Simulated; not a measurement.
All-electron atom: Fr LXXVIII in [He] 2s2 2p5.75 3s0.25 (fractional occupations, a model configuration).

All-electron calculation, Dirac Kohn-Sham, BLYP, spin-unpolarised, spherical densities, finite nucleus; open shells are shared between the two j in proportion to 2j + 1; Fermi nuclear charge, rms radius 5.6951 fm. Program: a radial shooting solver on a logarithmic mesh with Libxc functionals.

Energy parts (hartree):
part                       energy
total                 -15846.1676
kinetic                19837.0964
electron-nucleus      -36495.2258
Hartree                  982.1997
exchange-correlation    -170.2379

Orbitals (lengths in bohr, moments of r in powers of bohr; <r^-3> diverges for s and p1/2):
orbital	occ.	eigenvalue (hartree)	<r^-3>	<r>	<r^4>	<1/r>
1s1/2	2	-4003.700	-	0.01479	2.612e-07	111.4
2s1/2	2	-948.1947	-	0.06053	0.00003391	28.30
2p1/2	1.91667	-928.0114	-	0.04923	0.00001942	28.20
2p3/2	3.83333	-817.0787	30080	0.05839	0.00003301	21.74
3s1/2	0.25	-393.1969	-	0.1463	0.0008922	11.40

The highest occupied level is 3s1/2 at -10699.4 eV. Summed over all electrons, <r^2> = 0.03724 bohr^2, which gives a Langevin (diamagnetic) susceptibility term of -0.0295 x 10^-6 cm^3/mol.

Timing: the calculation behind this needed 0.04 s (wall time) on one thread (processor not recorded).
